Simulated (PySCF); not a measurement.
C$_{4}$NiO$_{4}$, triplet, geometry from GFN2-xTB (such geometries of metal compounds can be far from the true shape) (the multiplicity is a formal guess); PySCF with DF-TPSS/6-31G.

PySCF was given this input:
```python
from pyscf import gto, scf, dft

mol = gto.Mole()
mol.atom = '''
    Ni    0.00716958   -0.10500143    0.01268460
    O     0.22122403    1.62077870   -2.32824685
    C     0.20544043    0.89508940   -1.43958209
    O     0.43859388   -1.16884035    2.72846362
    C     0.32501575   -1.06946072    1.58641306
    O    -0.23381663   -1.83020528   -2.36616662
    C    -0.15307730   -1.44864736   -1.28221529
    O    -0.47403876    2.08179512    1.88096077
    C    -0.34678697    1.17498776    1.18950829
'''
mol.basis = '6-31g'
mol.spin = 2
mol.verbose = 4
mol.symmetry = True
mol.build()

mf = dft.UKS(mol)
mf.xc = 'tpss'
mf = mf.density_fit(auxbasis='def2-universal-jkfit')
mf.kernel()
mf.analyze()
```

**Question.** Write the output that PySCF gives for this input, abridged.

**Answer.** 
```
PySCF version 2.14.0

[INPUT] verbose = 4
[INPUT] num. atoms = 9
[INPUT] num. electrons = 84
[INPUT] charge = 0
[INPUT] spin (= nelec alpha-beta = 2S) = 2
[INPUT] symmetry True subgroup None
[INPUT] Mole.unit = angstrom
[INPUT] Symbol           X                Y                Z      unit          X                Y                Z       unit  Magmom
[...]
nuclear repulsion = 612.213962286049
point group symmetry = C2
symmetry origin: [-3.14954352e-09 -8.99869512e-10 -4.49934820e-10]
symmetry axis x: [0.00831183 0.12048736 0.99268006]
symmetry axis y: [ 0.99767566  0.06614311 -0.01638183]
symmetry axis z: [ 0.06763275 -0.9905089   0.11965753]
num. orbitals of irrep A = 51
num. orbitals of irrep B = 48
number of shells = 51
number of NR pGTOs = 266
number of NR cGTOs = 99
basis = 6-31g
ecp = {}

******** <class 'pyscf.df.df_jk.DFSymAdaptedUKS'> ********
method = DFSymAdaptedUKS
initial guess = minao
damping factor = 0
level_shift factor = 0
DIIS = <class 'pyscf.scf.diis.CDIIS'>
diis_start_cycle = 1
diis_space = 8
diis_damp = 0
SCF conv_tol = 1e-09
SCF conv_tol_grad = None
SCF max_cycles = 50
direct_scf = False
number electrons alpha = 43  beta = 41
XC library pyscf.dft.libxc version 7.1.2
    S. Lehtola, C. Steigemann, M. J. T. Oliveira, and M. A. L. Marques,  SoftwareX 7, 1–5 (2018)
XC functionals = tpss
    J. Tao, J. P. Perdew, V. N. Staroverov, and G. E. Scuseria,  Phys. Rev. Lett. 91, 146401 (2003)
    J. P. Perdew, J. Tao, V. N. Staroverov, and G. E. Scuseria,  J. Chem. Phys. 120, 6898 (2004)
    J. Tao, J. P. Perdew, V. N. Staroverov, and G. E. Scuseria,  Phys. Rev. Lett. 91, 146401 (2003)
    J. P. Perdew, J. Tao, V. N. Staroverov, and G. E. Scuseria,  J. Chem. Phys. 120, 6898 (2004)
radial grids:
    Treutler-Ahlrichs [JCP 102, 346 (1995); DOI:10.1063/1.469408] (M4) radial grids

becke partition: Becke, JCP 88, 2547 (1988); DOI:10.1063/1.454033
pruning grids: <function nwchem_prune>
grids dens level: 3
symmetrized grids: True
atomic radii adjust function: <function treutler_atomic_radii_adjust>
small_rho_cutoff = 0
Freeze 0 electrons in irreps []
    84 free electrons in irreps A B
Set gradient conv threshold to 3.16228e-05
tot grids = 133440
init E= -1961.83448780817

cycle= 1 E= -1935.88951794892  delta_E= 25.9  |g|= 5.21  |ddm|= 4.35
cycle= 2 E= -1843.55573415744  delta_E= 92.3  |g|= 7.84  |ddm|= 73.9

cycle= 3 E= -1950.11703918575  delta_E= -107  |g|= 5.28  |ddm|= 74.1
cycle= 4 E= -1937.28894528833  delta_E= 12.8  |g|= 5.23  |ddm|= 5.14
cycle= 5 E= -1940.15042759404  delta_E= -2.86  |g|=  5.6  |ddm|= 2.71
cycle= 6 E= -1939.75061485858  delta_E=  0.4  |g|=  5.5  |ddm|= 2.06

cycle= 7 E= -1957.94683400065  delta_E= -18.2  |g|= 3.77  |ddm|= 2.78
cycle= 8 E= -1940.76099813248  delta_E= 17.2  |g|=  5.3  |ddm|= 2.68
cycle= 9 E= -1951.61624171632  delta_E= -10.9  |g|= 5.79  |ddm|= 1.91

cycle= 10 E= -1953.55011915587  delta_E= -1.93  |g|=  5.4  |ddm|= 0.322

cycle= 11 E= -1953.34411539279  delta_E= 0.206  |g|= 4.44  |ddm|= 3.95

cycle= 12 E= -1959.43743737765  delta_E= -6.09  |g|= 2.42  |ddm|= 3.15

cycle= 13 E= -1959.95571440893  delta_E= -0.518  |g|= 2.45  |ddm|= 2.28

cycle= 14 E= -1960.55529515328  delta_E= -0.6  |g|= 1.89  |ddm|= 0.547

cycle= 15 E= -1961.28646413156  delta_E= -0.731  |g|= 0.423  |ddm|= 0.875

cycle= 16 E= -1961.27650834473  delta_E= 0.00996  |g|= 0.464  |ddm|= 0.806

cycle= 17 E= -1961.35439041063  delta_E= -0.0779  |g|= 0.169  |ddm|= 0.358

cycle= 18 E= -1961.36696032266  delta_E= -0.0126  |g|= 0.0225  |ddm|= 0.177

cycle= 19 E= -1961.36711819172  delta_E= -0.000158  |g|= 0.0224  |ddm|= 0.033

cycle= 20 E= -1961.36725506544  delta_E= -0.000137  |g|= 0.00352  |ddm|= 0.0114

cycle= 21 E= -1961.36725787308  delta_E= -2.81e-06  |g|= 0.00171  |ddm|= 0.00328

cycle= 22 E= -1961.36725862962  delta_E= -7.57e-07  |g|= 0.000398  |ddm|= 0.000771

cycle= 23 E= -1961.36725867601  delta_E= -4.64e-08  |g|= 7.73e-05  |ddm|= 0.000296

cycle= 24 E= -1961.36725867843  delta_E= -2.42e-09  |g|= 8.24e-06  |ddm|= 9.77e-05

cycle= 25 E= -1961.36725867844  delta_E= -1.09e-11  |g|= 8.66e-06  |ddm|= 1.72e-05

Extra cycle  E= -1961.36725867807  delta_E= 3.71e-10  |g|= 2.99e-05  |ddm|= 3.77e-05
converged SCF energy = -1961.36725867807  <S^2> = 2.0053594  2S+1 = 3.0035708
**** SCF Summaries ****
Total Energy =                       -1961.367258678072631
Nuclear Repulsion Energy =             612.213962286048513
One-electron Energy =                -3928.801668804290784
Two-electron Energy =                 1355.220447840169527
Two-electron Coulomb Energy =         1474.277064282435958
DFT Exchange-Correlation Energy =     -119.056616442266346
Wave-function symmetry = A
alpha occupancy for each irrep:      A    B
                                    22   21
beta  occupancy for each irrep:      A    B
                                    22   19
**** MO energy ****
alpha MO #1 (A #1), energy= -299.042979340458 occ= 1
alpha MO #2 (A #2), energy= -35.4965271064881 occ= 1
alpha MO #3 (B #1), energy= -30.9481081195161 occ= 1
alpha MO #4 (A #3), energy= -30.9440771012893 occ= 1
alpha MO #5 (B #2), energy= -30.9214931873406 occ= 1
alpha MO #6 (B #3), energy= -19.0186169500528 occ= 1
alpha MO #7 (A #4), energy= -19.0186102050679 occ= 1
alpha MO #8 (B #4), energy= -19.0072052047443 occ= 1
alpha MO #9 (A #5), energy= -19.0071827970717 occ= 1
alpha MO #10 (B #5), energy= -10.1415763466988 occ= 1
alpha MO #11 (A #6), energy= -10.1415677878351 occ= 1
alpha MO #12 (A #7), energy= -10.1301301067534 occ= 1
alpha MO #13 (B #6), energy= -10.1301293884345 occ= 1
alpha MO #14 (A #8), energy= -3.9679550925655 occ= 1
alpha MO #15 (B #7), energy= -2.59748067514483 occ= 1
alpha MO #16 (A #9), energy= -2.58716015282198 occ= 1
alpha MO #17 (B #8), energy= -2.53725490048797 occ= 1
alpha MO #18 (A #10), energy= -1.12220426361033 occ= 1
alpha MO #19 (B #9), energy= -1.12181790147347 occ= 1
alpha MO #20 (B #10), energy= -1.11121558275518 occ= 1
alpha MO #21 (A #11), energy= -1.11096869830336 occ= 1
[...]
beta  MO #6 (B #3), energy= -19.0157278843173 occ= 1
beta  MO #7 (A #4), energy= -19.0157212219333 occ= 1
beta  MO #8 (B #4), energy= -19.0033277446825 occ= 1
beta  MO #9 (A #5), energy= -19.0033057618799 occ= 1
beta  MO #10 (B #5), energy= -10.1388095214926 occ= 1
beta  MO #11 (A #6), energy= -10.1388013612359 occ= 1
beta  MO #12 (A #7), energy= -10.1254778069233 occ= 1
beta  MO #13 (B #6), energy= -10.125476396063 occ= 1
beta  MO #14 (A #8), energy= -3.94436908669414 occ= 1
beta  MO #15 (B #7), energy= -2.56739353953571 occ= 1
beta  MO #16 (A #9), energy= -2.55637491173978 occ= 1
beta  MO #17 (B #8), energy= -2.52919359375075 occ= 1
beta  MO #18 (A #10), energy= -1.11734205083462 occ= 1
beta  MO #19 (B #9), energy= -1.11696312579384 occ= 1
beta  MO #20 (B #10), energy= -1.10474701564944 occ= 1
beta  MO #21 (A #11), energy= -1.10450405815855 occ= 1
beta  MO #22 (A #12), energy= -0.580132349402583 occ= 1
beta  MO #23 (B #11), energy= -0.537290414661145 occ= 1
beta  MO #24 (A #13), energy= -0.513899174228477 occ= 1
beta  MO #25 (B #12), energy= -0.513143608797111 occ= 1
beta  MO #26 (A #14), energy= -0.465963455176202 occ= 1
beta  MO #27 (A #15), energy= -0.457085741272108 occ= 1
beta  MO #28 (B #13), energy= -0.453977802863804 occ= 1
beta  MO #29 (B #14), energy= -0.437660997983322 occ= 1
beta  MO #30 (A #16), energy= -0.434860510597579 occ= 1
beta  MO #31 (B #15), energy= -0.431566494930066 occ= 1
beta  MO #32 (B #16), energy= -0.422338803652233 occ= 1
beta  MO #33 (A #17), energy= -0.419669800440633 occ= 1
beta  MO #34 (B #17), energy= -0.414939333010623 occ= 1
beta  MO #35 (A #18), energy= -0.413655433961178 occ= 1
beta  MO #36 (B #18), energy= -0.386052672354348 occ= 1
beta  MO #37 (A #19), energy= -0.383486049265716 occ= 1
beta  MO #38 (A #20), energy= -0.30291169322385 occ= 1
beta  MO #39 (A #21), energy= -0.264801382436679 occ= 1
beta  MO #40 (B #19), energy= -0.255585016554262 occ= 1
beta  MO #41 (A #22), energy= -0.238907766410268 occ= 1
beta  MO #42 (B #20), energy= -0.167822449748554 occ= 0
beta  MO #43 (B #21), energy= -0.118635613048769 occ= 0
beta  MO #44 (A #23), energy= -0.101950863942022 occ= 0
beta  MO #45 (B #22), energy= -0.0709990478904183 occ= 0
beta  MO #46 (A #24), energy= -0.0685747752654935 occ= 0
beta  MO #47 (A #25), energy= -0.055064108414459 occ= 0
beta  MO #48 (B #23), energy= -0.052671943704456 occ= 0
beta  MO #49 (A #26), energy= -0.0491652230018351 occ= 0
beta  MO #50 (B #24), energy= -0.0155787542359009 occ= 0
beta  MO #51 (A #27), energy= 0.0403747319734635 occ= 0
beta  MO #52 (B #25), energy= 0.057619790087573 occ= 0
beta  MO #53 (B #26), energy= 0.0664208546601457 occ= 0
beta  MO #54 (A #28), energy= 0.0716767978952428 occ= 0
beta  MO #55 (A #29), energy= 0.154415477885935 occ= 0
beta  MO #56 (B #27), energy= 0.224158317821543 occ= 0
beta  MO #57 (A #30), energy= 0.294206502290355 occ= 0
beta  MO #58 (B #28), energy= 0.332651460598056 occ= 0
beta  MO #59 (B #29), energy= 0.361277722481862 occ= 0
beta  MO #60 (A #31), energy= 0.468488212496572 occ= 0
beta  MO #61 (A #32), energy= 0.487632101494045 occ= 0
beta  MO #62 (B #30), energy= 0.498729698352134 occ= 0
beta  MO #63 (A #33), energy= 0.519950556508242 occ= 0
beta  MO #64 (A #34), energy= 0.584269939621318 occ= 0
beta  MO #65 (B #31), energy= 0.588083918651862 occ= 0
beta  MO #66 (B #32), energy= 0.605312253419386 occ= 0
beta  MO #67 (A #35), energy= 0.606076681511167 occ= 0
beta  MO #68 (A #36), energy= 0.635206954482971 occ= 0
beta  MO #69 (B #33), energy= 0.648962362945271 occ= 0
beta  MO #70 (B #34), energy= 0.697623790991885 occ= 0
beta  MO #71 (A #37), energy= 0.706959812537564 occ= 0
beta  MO #72 (B #35), energy= 0.721556529851441 occ= 0
beta  MO #73 (A #38), energy= 0.723506650486123 occ= 0
beta  MO #74 (B #36), energy= 0.766983125592247 occ= 0
beta  MO #75 (A #39), energy= 0.791073230552234 occ= 0
beta  MO #76 (B #37), energy= 0.849150942301748 occ= 0
beta  MO #77 (A #40), energy= 0.856685220103659 occ= 0
beta  MO #78 (B #38), energy= 0.862564920926816 occ= 0
beta  MO #79 (A #41), energy= 0.877242718414371 occ= 0
beta  MO #80 (B #39), energy= 0.892408176234115 occ= 0
beta  MO #81 (A #42), energy= 0.894781311329068 occ= 0
beta  MO #82 (B #40), energy= 0.936844753910377 occ= 0
beta  MO #83 (A #43), energy= 0.93869324675519 occ= 0
beta  MO #84 (A #44), energy= 0.964744704079089 occ= 0
beta  MO #85 (B #41), energy= 0.966830419600323 occ= 0
beta  MO #86 (A #45), energy= 1.05353568694242 occ= 0
beta  MO #87 (B #42), energy= 1.05844712654947 occ= 0
beta  MO #88 (B #43), energy= 1.1465196896113 occ= 0
beta  MO #89 (B #44), energy= 1.44753524035965 occ= 0
beta  MO #90 (A #46), energy= 1.46085344102803 occ= 0
beta  MO #91 (A #47), energy= 1.66460643414564 occ= 0
beta  MO #92 (A #48), energy= 1.79079205723391 occ= 0
beta  MO #93 (B #45), energy= 1.79107499736515 occ= 0
beta  MO #94 (B #46), energy= 1.85414608457924 occ= 0
beta  MO #95 (A #49), energy= 1.88699866616756 occ= 0
beta  MO #96 (A #50), energy= 2.00527387278781 occ= 0
beta  MO #97 (B #47), energy= 2.12250562507625 occ= 0
beta  MO #98 (B #48), energy= 2.24629894148739 occ= 0
beta  MO #99 (A #51), energy= 2.24979590607323 occ= 0
 ** Mulliken pop alpha/beta on meta-lowdin orthogonal AOs **
 ** Mulliken pop       alpha | beta **
In total            43.00000 | 41.00000
 ** Mulliken atomic charges   ( Nelec_alpha | Nelec_beta ) **
charge of  0Ni =      0.92272  (    13.80946     13.26783 )
charge of  1O =     -0.13001  (     4.11145      4.01856 )
charge of  2C =     -0.09791  (     3.15775      2.94016 )
charge of  3O =     -0.14091  (     4.12970      4.01121 )
charge of  4C =     -0.09253  (     3.19637      2.89616 )
charge of  5O =     -0.14091  (     4.12970      4.01121 )
charge of  6C =     -0.09253  (     3.19637      2.89616 )
charge of  7O =     -0.13001  (     4.11145      4.01856 )
charge of  8C =     -0.09791  (     3.15775      2.94016 )
Dipole moment(X, Y, Z, Debye):  0.00528, -0.07737,  0.00935
```
